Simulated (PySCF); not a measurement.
These 3 structures share the formula C5H13NOSi. The calculation used PBE0-D3(BJ)/def2-SVP geometry optimisation, gas phase in PySCF. One conformer each; no zero-point energy, no entropy. No frequencies were run at this level. Point groups hold within 0.08 Å.

Problem. Rank from lowest to highest electronic energy at this level (kcal/mol).
A. `[CH3:1][O:2][SiH2:3][N:4]1[CH2:5][CH2:6][CH2:7][CH2:8]1` with C1–O2–Si3–N4 172°, O2–Si3–N4–C5 -81°, Si3–N4–C5–C6 170°, N4–C5–C6–C7 25°, C5–C6–C7–C8 -38°, C6–C7–C8–N4 38°
B. `[CH3:1][C@@H:2]1[CH2:3][NH:4][Si@H:5]([OH:6])[C@H:7]1[CH3:8]` with N4–Si5–O6–H -45°, C1–C2–C3–N4 -82°, C2–C3–N4–Si5 -24°, C3–N4–Si5–O6 123°, N4–Si5–C7–C8 -98°
C. `[CH3:1][O:2][CH2:3][C@@H:4]1[CH2:5][NH:6][SiH2:7][CH2:8]1` with C1–O2–C3–C4 180°, O2–C3–C4–C5 64°, C3–C4–C5–N6 -167°, C4–C5–N6–Si7 28°, C5–N6–Si7–C8 -7°, N6–Si7–C8–C4 -16°

Solution. B (0.0), A (24.7), C (47.1).

As drawn, the lowest has an O–H bond and an Si–O bond, which the highest lacks.

```tsv
SMILES	E (Eh)	E rel (kcal/mol)	dipole (D)	point group	A, B, C (MHz)
C[C@@H]1CN[Si@H](O)[C@H]1C	-617.08689	0.0	2.08	C1	2004, 1555, 1334
CO[SiH2]N1CCCC1	-617.04750	24.7	0.51	C1	4437, 832.5, 792.5
COC[C@@H]1CN[SiH2]C1	-617.01176	47.1	1.85	C1	3920, 892.4, 827.0
```

Timing: 3 timed runs behind this (PBE0-D3(BJ)/def2-SVP geometry optimisation; inputs of 21 atoms) took 2.9 to 15 min of wall time each, on one thread of various AMD EPYC and Arm Neoverse processors. The hosts were shared with other jobs, which can slow a run.
